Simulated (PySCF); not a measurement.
# [Cr(CNH)6]3+: what the settings change

[Cr(CNH)6]3+: Cr(III) (d3), charge +3. The structure is a PBE0-D3(BJ)/def2-SVP, IEF-PCM water geometry optimised for multiplicity 4; coordination octahedral, point group Oh, metal–donor distances 2.06 Å.

```
19

Cr    0.000    0.000    0.000
C     2.059    0.000    0.000
N     3.208    0.000    0.000
H     4.227    0.000    0.000
C    -2.059    0.000    0.000
N    -3.208    0.000    0.000
H    -4.227    0.000    0.000
C     0.000    2.059    0.000
N     0.000    3.208    0.000
H     0.000    4.227    0.000
C     0.000   -2.059    0.000
N     0.000   -3.208    0.000
H     0.000   -4.227    0.000
C     0.000    0.000    2.059
N     0.000    0.000    3.208
H     0.000    0.000    4.227
C     0.000    0.000   -2.059
N     0.000    0.000   -3.208
H     0.000    0.000   -4.227
```

Method (PySCF 2.14, density fitting): CASSCF(3,5) with orbitals averaged over all microstates of the shell, strongly contracted NEVPT2 on the averaged canonical orbitals; basis x2c-TZVPall on the metal, x2c-SVPall elsewhere; spin-free X2C; IEF-PCM water; spin-orbit coupling by state interaction with the mean-field operator over all roots.

Base run: NEVPT2 ground state 4A2g, next 2Eg at 16125, then 2T1g at 16885 cm⁻¹, 10Dq(CASSCF) 24619, B(CASSCF) 931, ζ 244 cm⁻¹, g 1.985 1.985 1.985, μeff(300 K) 3.86 μB.

(1) What happens with orbitals averaged over the highest spin alone?

NEVPT2 lifts 4T2g from 25070 to 30418 cm⁻¹; on the d shell alone it tends to overshoot states that fill the eg-type orbitals. An active orbital has only 0.72 squared overlap with the free ion's shell, so the metal shell alone is a small active space here. NEVPT2 on the d shell alone tends to put d–d bands too high for such charged or covalently bound ions.

Answers

(1) NEVPT2 ground state 4A2g, next 2Eg at 16411, then 2T1g at 17204 cm⁻¹, 10Dq(CASSCF) 24561, B(CASSCF) 964, ζ 251 cm⁻¹, g 1.984 1.984 1.984, μeff(300 K) 3.86 μB.

Of two timed runs behind this (inputs of 19 atoms), the shorter needed 41 s of wall time and the longer 50 s, on one thread of Arm Neoverse V1. The hosts were shared with other jobs.
